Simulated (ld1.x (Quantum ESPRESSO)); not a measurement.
# Pu (Z = 94): RRKJ pseudisation with PBE, scalar-relativistic reference atom.

ld1.x (Quantum ESPRESSO) 7.5 input, shortened:

```
&input
   title='Pu', zed=94., rel=1, dft='PBE', iswitch=3,
   config='[Rn] 5f6 6d0 7s1 7p0'
 /
 &inputp
   pseudotype=2, tm=.false., lloc=0,
   nlcc=.false.
 /
4
6P  2  1   6.00   0.00  2.10  2.10  0.0
6D  3  2   0.00   0.00  1.00  1.00  0.0
5F  4  3   6.00   0.00  0.40  0.40  0.0
6S  1  0   2.00   0.00  1.30  1.30  0.0
 &test
   configts(1)='5f6 6s2 6p6 6d0 7s1 7p0'
 /
```

Occupied shells without a wave of their own: 7s. They enter only through the test configuration that unscreens the potential.

All-electron outer shells of the reference configuration (PBE, scalar-relativistic, ld1.x):

```tsv
shell	level (eV)	outermost node (bohr)	outermost maximum (bohr)
5p	-229.10	0.39	0.67
5d	-112.09	0.41	0.76
6s	-55.22	0.75	1.29
6p	-28.59	0.85	1.56
7s	-8.93	1.69	3.30
5f	-8.11	0.42	0.99
6d	-6.80	1.03	2.36
7p	-5.07	2.15	4.51
```

Question: Is a potential produced?

Answer: No. ld1.x (Quantum ESPRESSO) 7.5 stopped with "compute_phi: phi has nodes before r_c": the RRKJ expansion in Bessel functions gave a pseudo-wave with a node inside its radius. The 6d radius of 1.00 bohr lies inside the outermost node of the all-electron wave at 1.03 bohr; The 5f radius of 0.40 bohr lies inside the outermost node of the all-electron wave at 0.42 bohr. Before that it printed "This function has    1 nodes for 0 < r <    1.007".

The run behind this lasted 0.67 s of wall time on one thread (processor not recorded).
